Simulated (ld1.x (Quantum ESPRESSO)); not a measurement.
## PBEsol RRKJ dataset for Zr (Z = 40), fully relativistic all-electron reference.

zirconium, norm-conserving RRKJ (Kleinman–Bylander form), made with ld1.x (Quantum ESPRESSO) 7.5 (PBEsol, fully relativistic). Core [Ar] 3d10 4s2, reference 4p6 4d2 5s1 5p0 (charge +1). Waves: 5s (bound): rc 2.65 bohr; 4d (bound): rc 2.05 bohr; 4p (bound): rc 2.15 bohr. Local part: the p channel. Core correction: a·sin(br)/r model core, default radius (core density twice the valence density).

Open shells are filled in proportion to 2j + 1 (rel_dist='average').

All-electron outer shells of the reference configuration (PBEsol, scalar-relativistic, ld1.x):

```json
{"shell": "4s", "level (eV)": "-61.15", "outermost node (bohr)": "0.55", "outermost maximum (bohr)": "1.08"}
{"shell": "4p", "level (eV)": "-39.12", "outermost node (bohr)": "0.56", "outermost maximum (bohr)": "1.17"}
{"shell": "4d", "level (eV)": "-10.00", "outermost node (bohr)": "0.58", "outermost maximum (bohr)": "1.59"}
{"shell": "5s", "level (eV)": "-9.98", "outermost node (bohr)": "1.46", "outermost maximum (bohr)": "3.00"}
{"shell": "5p", "level (eV)": "-6.25", "outermost node (bohr)": "1.68", "outermost maximum (bohr)": "3.71"}
```

Problem. Does the generator finish with these settings?

Solution. No. ld1.x (Quantum ESPRESSO) 7.5 stopped with "compute_chi: n is too large": the Bessel-function wave could not be built (negative determinant in compute_phi), and the routine for χ then failed on it.

The calculation behind this lasted 0.11 s of wall time on one thread (processor not recorded).
